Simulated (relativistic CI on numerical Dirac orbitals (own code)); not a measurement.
## Slater and spin-orbit integrals, Sg LVII

Calculated at this level of theory: Dirac-Coulomb-Breit CI, orbitals from a KLI potential per configuration, a model potential for QED, unscaled Slater integrals (own radial code, finite nucleus).

Slater integrals F^k, G^k are unscaled and averaged over j, outside the closed core [Ar] 3d10; ζ comes from projecting the Hamiltonian with its Breit term on Σ l·s of the shell.

- 4s²4p⁶4d¹⁰4f⁴: F^2(4f,4f) = 437110, F^4(4f,4f) = 287230, F^6(4f,4f) = 210830, ζ(4f) = 75136 cm⁻¹; <r>(4f) = 0.2444, <r^2>(4f) = 0.06769 (bohr units).
- 4s²4p⁶4d¹⁰4f³5s: F^2(4f,4f) = 439450, F^4(4f,4f) = 288850, F^6(4f,4f) = 212050, ζ(4f) = 76084, G^3(4f,5s) = 58457 cm⁻¹; <r>(4f) = 0.2433, <r^2>(4f) = 0.06705, <r>(5s) = 0.4284, <r^2>(5s) = 0.2055 (bohr units).
- 4s²4p⁵4d¹⁰4f⁵: ζ(4p) = 3.2224e+06, F^2(4f,4f) = 436560, F^4(4f,4f) = 286840, F^6(4f,4f) = 210540, F^2(4p,4f) = 388050, G^2(4p,4f) = 302590, G^4(4p,4f) = 223140, ζ(4f) = 74535 cm⁻¹; <r>(4p) = 0.2602, <r^2>(4p) = 0.07726, <r>(4f) = 0.2447, <r^2>(4f) = 0.06784 (bohr units).

Averages of the first 10 configurations, taken without configuration mixing, which lowers the lowest level and can move excited configurations by several eV; other configurations of the list can lie among them:

```json
{"Configuration": "4s²4p⁶4d¹⁰4f⁴", "Parity": "even", "States": "1001", "Average energy above the lowest level (eV)": "86.3"}
{"Configuration": "4s²4p⁶4d¹⁰4f³5s", "Parity": "odd", "States": "728", "Average energy above the lowest level (eV)": "693.5"}
{"Configuration": "4s²4p⁵4d¹⁰4f⁵", "Parity": "even", "States": "12012", "Average energy above the lowest level (eV)": "1140.8"}
{"Configuration": "4s²4p⁶4d¹⁰4f²5s²", "Parity": "even", "States": "91", "Average energy above the lowest level (eV)": "1319.5"}
{"Configuration": "4s4p⁶4d¹⁰4f⁵", "Parity": "odd", "States": "4004", "Average energy above the lowest level (eV)": "1760.8"}
{"Configuration": "4s²4p⁶4d¹⁰4f²5s5p", "Parity": "odd", "States": "1092", "Average energy above the lowest level (eV)": "1577.7"}
{"Configuration": "4s²4p⁶4d¹⁰4f³5d", "Parity": "odd", "States": "3640", "Average energy above the lowest level (eV)": "1215.9"}
{"Configuration": "4s²4p⁶4d⁹4f³5s²", "Parity": "odd", "States": "3640", "Average energy above the lowest level (eV)": "1763.4"}
{"Configuration": "4s²4p⁶4d¹⁰4f²5p²", "Parity": "even", "States": "1365", "Average energy above the lowest level (eV)": "1845.6"}
{"Configuration": "4s²4p⁶4d¹⁰4f³6s", "Parity": "odd", "States": "728", "Average energy above the lowest level (eV)": "1681.6"}
```

Run time: the run behind this took 3 s on one thread (processor not recorded).
